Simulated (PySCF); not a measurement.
**Dipole moment and polarisability of `CC(=S)c1nc(C)ns1`**

C5H6N2S2.
Structure used (GFN2-xTB), in Å, numbered top down from 1:
```xyz
15
C5H6N2S2 angstrom
C     -2.574   -0.441   -0.065
C     -1.868    0.829   -0.386
S     -2.661    2.210   -0.763
C     -0.440    0.801   -0.353
N      0.297   -0.239   -0.068
C      1.598    0.079   -0.132
C      2.653   -0.923    0.152
N      1.901    1.320   -0.454
S      0.567    2.196   -0.703
H     -2.254   -1.223   -0.753
H     -3.650   -0.306   -0.128
H     -2.298   -0.769    0.937
H      2.604   -1.219    1.199
H      3.628   -0.496   -0.061
H      2.491   -1.811   -0.456
```

Level: B3LYP/def2-SVPD (PySCF), static field, nuclei fixed, core orbitals frozen in the response. The polarisability tensor in these axes (au):

```
x   157.42 -18.59   6.46
y   -18.59 122.42 -14.06
z     6.46 -14.06  74.43
```

Problem. Give the principal values, the mean and the anisotropy Δα = √{½[(α1 − α2)² + (α2 − α3)² + (α1 − α3)²]}.

Solution. Principal values 70.60, 116.76 and 166.91 au; mean 118.09 au = 17.50 Å³ = 19.47 × 10⁻⁴⁰ C²·m²/J; Δα = 83.44 au (71 % of the mean).

Problem. What is the dipole moment, and where does it point?

Solution. (0.33, -2.06, 0.56) D, 2.16 D in size, pointing from the negative to the positive side. Measured along this direction, the outermost atoms are S3 at the negative end and H15 and H13 at the positive end.

Problem. Along which axes do the principal values lie, and how far do the nuclei extend along each?

Solution. Largest value along (0.90, -0.42, 0.13), where the nuclei span 6.88 Å; middle along (0.43, 0.87, -0.22), 4.20 Å; least along (-0.02, 0.26, 0.97), 1.80 Å. The response follows the extents in order.

Problem. Give the eigenvalues of the traceless quadrupole moment Θ = ½Σq(3rr − r²1), origin at the centre of nuclear charge.

Solution. -2.61, 0.99, 1.62 D·Å. The values depend on the origin, since the dipole doesn't vanish. The electronic extent ⟨r²⟩ about the same centre is 1730 bohr², a root-mean-square distance of 2.43 Å for the 82 electrons.

Problem. Orientational against electronic polarisability at 500 K (dilute gas, rigid molecules)?

Solution. In Gaussian units μ²/3kT = 22.60 Å³ against 17.50 Å³, a ratio of 1.29; the Debye molar polarisation (4π/3)N_A(α + μ²/3kT) is 101.2 cm³/mol, leaving out the vibrational part.

Isolated species at its GFN2-xTB geometry (one conformer only).

The run behind these numbers computed excited states as well. Hardware: Arm Neoverse V2, one thread, on a shared host. Cost: 38 s wall, 0.94 GiB resident at most.
